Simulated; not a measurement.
All-electron atom: Np I in [Rn] 5f4 6d1 7s2.

All-electron calculation, Dirac Kohn-Sham, PBEsol, spin-unpolarised, spherical densities, finite nucleus; open shells are shared between the two j in proportion to 2j + 1; Fermi nuclear charge, rms radius 5.7436 fm. Program: a radial shooting solver on a logarithmic mesh with Libxc functionals.

Energy parts (eV):
total: -785129.43
kinetic: 965573.45
electron-nucleus: -2030031.96
Hartree: 292417.06
exchange-correlation: -13087.97

Orbitals (lengths in bohr, moments of r in powers of bohr; <r^-3> diverges for s and p1/2):
| orbital | occ. | eigenvalue (eV) | <1/r> | <r^-3> | small-component weight |
|---|---|---|---|---|---|
| 1s1/2 | 2 | -118697.5 | 124.8 | - | 1.30e-01 |
| 2s1/2 | 2 | -22262.59 | 31.64 | - | 3.08e-02 |
| 2p1/2 | 2 | -21500.76 | 31.63 | - | 3.10e-02 |
| 2p3/2 | 4 | -17464.25 | 23.07 | 36740 | 2.61e-02 |
| 3s1/2 | 2 | -5640.616 | 11.50 | - | 1.06e-02 |
| 3p1/2 | 2 | -5288.338 | 11.42 | - | 1.06e-02 |
| 3p3/2 | 4 | -4355.760 | 9.156 | 9154 | 9.12e-03 |
| 3d3/2 | 4 | -3790.336 | 9.061 | 1631 | 9.02e-03 |
| 3d5/2 | 6 | -3602.121 | 8.609 | 1247 | 8.66e-03 |
| 4s1/2 | 2 | -1446.867 | 4.934 | - | 3.86e-03 |
| 4p1/2 | 2 | -1286.571 | 4.827 | - | 3.77e-03 |
| 4p3/2 | 4 | -1042.010 | 4.048 | 2429 | 3.21e-03 |
| 4d3/2 | 4 | -784.7609 | 3.870 | 407.0 | 3.00e-03 |
| 4d5/2 | 6 | -739.9062 | 3.711 | 302.7 | 2.86e-03 |
| 4f5/2 | 6 | -401.5570 | 3.449 | 75.21 | 2.52e-03 |
| 4f7/2 | 8 | -389.7566 | 3.389 | 70.29 | 2.47e-03 |
| 5s1/2 | 2 | -323.8291 | 2.198 | - | 1.26e-03 |
| 5p1/2 | 2 | -260.8509 | 2.088 | - | 1.16e-03 |
| 5p3/2 | 4 | -202.0533 | 1.797 | 581.6 | 9.68e-04 |
| 5d3/2 | 4 | -109.3414 | 1.576 | 80.88 | 7.73e-04 |
| 5d5/2 | 6 | -100.5889 | 1.515 | 59.28 | 7.30e-04 |
| 6s1/2 | 2 | -49.6317 | 0.9273 | - | 3.07e-04 |
| 6p1/2 | 2 | -31.2802 | 0.8208 | - | 2.45e-04 |
| 6p3/2 | 4 | -21.6682 | 0.6968 | 90.39 | 1.85e-04 |
| 5f5/2 | 1.71429 | -4.7269 | 0.9714 | 6.532 | 3.27e-04 |
| 7s1/2 | 2 | -4.3375 | 0.3147 | - | 3.72e-05 |
| 5f7/2 | 2.28571 | -3.7623 | 0.9420 | 5.892 | 3.10e-04 |
| 6d3/2 | 0.4 | -2.6247 | 0.4204 | 5.078 | 6.57e-05 |
| 6d5/2 | 0.6 | -2.1055 | 0.3912 | 3.370 | 5.66e-05 |

The highest occupied level is 6d5/2 at -2.106 eV. The density falls to 0.001 e/bohr^3 at r = 5.33 bohr. Summed over all electrons, <r^2> = 102.7 bohr^2, which gives a Langevin (diamagnetic) susceptibility term of -81.4 x 10^-6 cm^3/mol. The electron density at the nucleus is 6.745e+06 e/bohr^3.

Cost: the run behind this took 0.28 s (wall time) on one thread (processor not recorded).
